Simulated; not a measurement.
Fe(mmp)2 (C₁₀H₂₂FeO₄) was relaxed with r2SCAN-D4 (def2-SVP) in these states: neutral quintet, neutral singlet, neutral triplet. The geometries follow in no particular order.

A:

```xyz
37

Fe   -0.348   -0.193    0.316
O    -1.660    0.485   -0.806
C    -2.044    1.821   -0.669
C    -3.151    1.937    0.389
C    -2.525    2.360   -2.018
C    -0.808    2.633   -0.222
O    -0.200    1.895    0.842
C     1.021    2.416    1.339
H    -3.978    1.265    0.115
H    -2.766    1.623    1.372
H    -3.541    2.965    0.477
H    -3.421    1.803   -2.332
H    -1.745    2.204   -2.780
H    -2.777    3.433   -1.975
H    -1.069    3.649    0.132
H    -0.086    2.717   -1.058
H     1.431    1.650    2.012
H     0.848    3.362    1.881
H     1.736    2.594    0.515
O     1.041   -0.827    1.369
C     1.641   -2.044    1.035
C     0.868   -3.200    1.685
C     3.100   -2.041    1.496
C     1.606   -2.192   -0.502
O     0.279   -1.852   -0.913
C     0.051   -1.823   -2.312
H     0.802   -3.022    2.768
H    -0.157   -3.240    1.282
H     1.350   -4.177    1.512
H     3.133   -1.962    2.593
H     3.621   -1.166    1.077
H     3.636   -2.957    1.195
H     1.848   -3.218   -0.839
H     2.318   -1.482   -0.969
H    -0.945   -1.382   -2.453
H     0.091   -2.843   -2.733
H     0.802   -1.190   -2.819
```

B:

Cartesian coordinates in Å:
```
Fe -0.002 0.056 -0.029
O -1.405 -0.558 -0.953
C -2.666 -0.434 -0.333
C -2.967 -1.725 0.434
C -3.726 -0.164 -1.400
C -2.582 0.758 0.631
O -1.326 0.623 1.309
C -1.004 1.684 2.198
H -2.876 -2.580 -0.253
H -2.231 -1.856 1.243
H -3.980 -1.722 0.868
H -3.786 -1.028 -2.080
H -3.441 0.718 -1.994
H -4.723 0.005 -0.961
H -3.398 0.776 1.378
H -2.585 1.711 0.065
H 0.008 1.476 2.565
H -1.734 1.709 3.025
H -1.010 2.653 1.666
O 1.406 0.531 0.966
C 2.676 0.176 0.465
C 3.076 -1.180 1.053
C 3.685 1.261 0.838
C 2.551 0.085 -1.062
O 1.326 -0.618 -1.311
C 0.968 -0.740 -2.681
H 3.016 -1.127 2.150
H 2.375 -1.956 0.709
H 4.101 -1.469 0.766
H 3.775 1.312 1.934
H 3.330 2.240 0.480
H 4.683 1.063 0.414
H 3.386 -0.462 -1.539
H 2.479 1.099 -1.504
H -0.018 -1.219 -2.696
H 1.720 -1.352 -3.208
H 0.900 0.256 -3.156
```

C:

```xyz
37

Fe    0.0329    0.0245   -0.0406
O    -0.4687   -1.2543   -1.2685
C    -1.7211   -1.0330   -1.8577
C    -2.8261   -1.6378   -0.9791
C    -1.7401   -1.6502   -3.2570
C    -1.9189    0.4872   -1.9697
O    -1.4638    1.0279   -0.7106
C    -1.5873    2.4375   -0.5408
H    -2.5946   -2.6988   -0.8007
H    -2.8523   -1.1281   -0.0027
H    -3.8241   -1.5640   -1.4445
H    -1.6054   -2.7393   -3.1698
H    -0.9016   -1.2524   -3.8502
H    -2.6858   -1.4575   -3.7909
H    -2.9721    0.7878   -2.1251
H    -1.2910    0.9107   -2.7771
H    -1.0750    2.6696    0.4023
H    -2.6557    2.7117   -0.5034
H    -1.0946    2.9659   -1.3765
O     0.5746    1.3331    1.1378
C     1.5921    0.9371    2.0168
C     0.9806    0.2653    3.2551
C     2.4229    2.1580    2.4150
C     2.4866   -0.0650    1.2696
O     1.5790   -0.9422    0.5686
C     2.1679   -2.0057   -0.1753
H     0.2432    0.9500    3.7007
H     0.4529   -0.6563    2.9619
H     1.7384    0.0129    4.0168
H     1.7788    2.8683    2.9559
H     2.7983    2.6630    1.5110
H     3.2749    1.8956    3.0643
H     3.1248   -0.6743    1.9368
H     3.1200    0.4495    0.5214
H     1.3445   -2.4691   -0.7347
H     2.6439   -2.7205    0.5180
H     2.9220   -1.6069   -0.8772
```

Problem. Judge from the bond lengths which geometry belongs to which state (an estimate).

Solution. A is the neutral quintet (Fe1–O25 2.158 Å, Fe1–O7 2.158 Å, Fe1–O20 1.855 Å); B is the neutral singlet (Fe1–O25 1.965 Å, Fe1–O7 1.965 Å, Fe1–O20 1.789 Å); C is the neutral triplet (Fe1–O25 1.922 Å, Fe1–O7 1.922 Å, Fe1–O20 1.842 Å).

A triplet lies near this restricted singlet, and broken spin symmetry wasn't tried. At PBE0-D4/def2-TZVP a quintet lies 1.89 eV below the neutral singlet. At PBE0-D4/def2-TZVP a quintet lies 0.62 eV below the neutral triplet.

Time and hardware: 3 timed runs behind this (r2SCAN-D4/def2-SVP relaxation; inputs of 37 atoms) took 40 s to 3.5 min of wall time each, on one NVIDIA H100 GPU, with 2 threads of AMD EPYC 7R13. Launch command: `dft run in.yaml --threads 2 --pin off --events-out ev --progress --plain --max-ram 32768MiB --backend cuda --devices 0, --max-vram 18GiB`. The hosts and some GPUs were shared, and the program was a development build.
